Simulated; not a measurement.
Neutral lawrencium, 103 electrons, occupied as [Rn] 5f14 7s2 7p1. All-electron calculation, Dirac Kohn-Sham, BLYP, spin-unpolarised, spherical densities, finite nucleus; open shells are shared between the two j in proportion to 2j + 1; Fermi nuclear charge, rms radius 5.95 fm. Program: a radial shooting solver on a logarithmic mesh with Libxc functionals.

Spin-orbit splittings of the eigenvalues, e(l+1/2) - e(l-1/2), with zeta = 2 splitting/(2l+1) and mean radii in bohr:

shell  occ.  splitting (eV)  zeta (eV)  <r> j=l-1/2  <r> j=l+1/2
2p        6            6832       4554      0.03732      0.04918
3p        6            1620       1080       0.1149       0.1361
3d       10           303.6      121.4       0.1165       0.1225
4p        6               ?          ?       0.2620       0.3018
4d       10           77.61      31.05       0.2947       0.3059
4f       14           21.94      6.268       0.2873       0.2926
5p        6           118.5      78.98       0.5498       0.6329
5d       10           17.34      6.934       0.6867       0.7147
5f       14           2.653     0.7581       0.9768        1.012
6p        6           18.43      12.28        1.302        1.588
6d        0          0.7872     0.3149        2.718        3.004
7p        1           1.077     0.7182        4.427        5.647

Estimate the 4p splitting.

Answer. 445.5 eV (zeta = 297.0 eV).

The calculation behind this needed 0.23 s of wall time on one thread of Arm Neoverse V2. The host was shared, so the time is rough.
